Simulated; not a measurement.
Molecule: AlF2, net charge 1, singlet state. SMILES: [F][Al+][F]
Coordinates optimised at B3LYP-D3(BJ)/def2-TZVP:
```xyz
3

Al     0.0000     0.0000     0.0000
F      0.0000     0.0000    -1.5918
F      0.0000     0.0000     1.5918
```
Charge +1, spin multiplicity 1.

Quantity: vertical electron affinity (to the doublet state of charge +0; a negative value means that the extra electron is unbound and the number depends on the basis; each state is the SCF solution reached for its spin), in eV. Correlated levels leave the core frozen unless marked. Open shells are spin-unrestricted. Spin-orbit coupling is left out. Non-relativistic. 

| level | program | vertical electron affinity (eV) |
|---|---|---|
| SVWN5/def2-TZVPD | unnamed code | 8.22 |
| PBE/def2-TZVPD | unnamed code | 8.04 |
| r2SCAN/def2-TZVPD | unnamed code | … |
| B3LYP/def2-TZVPD | unnamed code | … |
| PBE0/def2-TZVPD | unnamed code | … |
| BHLYP/def2-TZVPD | unnamed code | 7.95 |
| CAM-B3LYP/def2-TZVPD | unnamed code | 8.10 |
| wB97M-V/def2-TZVPD | unnamed code | … |
| wB97X-V/def2-TZVPD | unnamed code | 7.77 |
| wB97X/def2-TZVPD | unnamed code | 7.73 |
| CCSD/aug-cc-pV(D+d)Z | unnamed code | 7.66 |
| CCSD/aug-cc-pV(T+d)Z | unnamed code | 7.66 |

Some entries are withheld; supply them.


- r2SCAN/def2-TZVPD, vertical electron affinity (eV): 7.98
- B3LYP/def2-TZVPD, vertical electron affinity (eV): 8.11
- PBE0/def2-TZVPD, vertical electron affinity (eV): 8.01
- wB97M-V/def2-TZVPD, vertical electron affinity (eV): 7.85
